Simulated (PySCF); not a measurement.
Species: C$_{2}$H$_{3}$, charge 1, multiplicity 1. It need not be the lowest isomer of its formula. 
Coordinates optimised at B3LYP-D3(BJ)/def2-TZVP (unnamed code):
SMILES: [CH][CH+].[H]
```xyz
5

C     -0.6093    -0.0715    -0.0082
C      0.6086    -0.0774     0.0055
H     -1.6878    -0.0752    -0.0204
H      1.6870    -0.0915     0.0174
H      0.0049     1.0601     0.0193
```
Charge +1, spin multiplicity 1.

Dispersion corrections to the total energy (kcal/mol) from the dftd3 and dftd4 libraries through PySCF: D3(BJ) without and D4 with the three-body term, each with the damping fitted for the functional named.

| functional | D3(BJ) | D4 |
|---|---|---|
| PBE | -1.10 | -0.62 |
| BP86 | -1.58 | -0.77 |
| HSE06 | -0.61 | … |
| r2SCAN | -0.27 | -0.14 |
| B3LYP | … | -1.00 |
| B2GP-PLYP | -0.58 | -0.24 |
| PW6B95 | … | -0.57 |

### Question
What belongs in the gaps?

### Answer

- HSE06, D4: -0.46
- B3LYP, D3(BJ): -1.87
- PW6B95, D3(BJ): -0.45
